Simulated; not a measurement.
Rn60+, 26 electrons, occupied as [Ar] 3d8.

All-electron calculation, non-relativistic Kohn-Sham, PBE, spin-polarised, spherical densities, point nucleus; open shells are filled with parallel spins first (spin-orbit coupling, left out, can overturn this in heavy ions); relativity is left out, which matters for an element this heavy. Program: a radial shooting solver on a logarithmic mesh with Libxc functionals.

Energy parts (Ry):
| part | energy |
|---|---|
| total | -37337.3303 |
| kinetic | 37334.4182 |
| electron-nucleus | -79729.3576 |
| Hartree | 5550.2306 |
| exchange-correlation | -492.6215 |

Orbitals (lengths in bohr, moments of r in powers of bohr; r(90%) holds 90 % of the orbital's charge):
| orbital | occ. | eigenvalue (Ry) | r(90%) | <r> |
|---|---|---|---|---|
| 1s up | 1 | -6694.289 | 0.0313 | 0.01759 |
| 1s down | 1 | -6694.276 | 0.0313 | 0.01759 |
| 2s up | 1 | -1367.839 | 0.113 | 0.07355 |
| 2s down | 1 | -1366.954 | 0.112 | 0.07352 |
| 2p up | 3 | -1331.130 | 0.1000 | 0.06206 |
| 2p down | 3 | -1330.489 | 0.0999 | 0.06203 |
| 3s up | 1 | -518.6483 | 0.258 | 0.1785 |
| 3s down | 1 | -517.9175 | 0.259 | 0.1786 |
| 3p up | 3 | -502.2271 | 0.250 | 0.1689 |
| 3p down | 3 | -501.4247 | 0.250 | 0.1690 |
| 3d up | 5 | -473.0974 | 0.223 | 0.1460 |
| 3d down | 3 | -472.0311 | 0.223 | 0.1461 |
| 4s up | 0 | -270.3174 | 0.473 | 0.3367 |
| 4s down | 0 | -270.0699 | 0.473 | 0.3369 |
| 4p up | 0 | -262.9844 | 0.468 | 0.3302 |
| 4p down | 0 | -262.7182 | 0.469 | 0.3305 |

The highest occupied level is 3d down at -6422.3 eV. The electron density at the nucleus is 4.56e+05 e/bohr^3.

Timing: the run behind this took 0.12 s on one thread (processor not recorded).
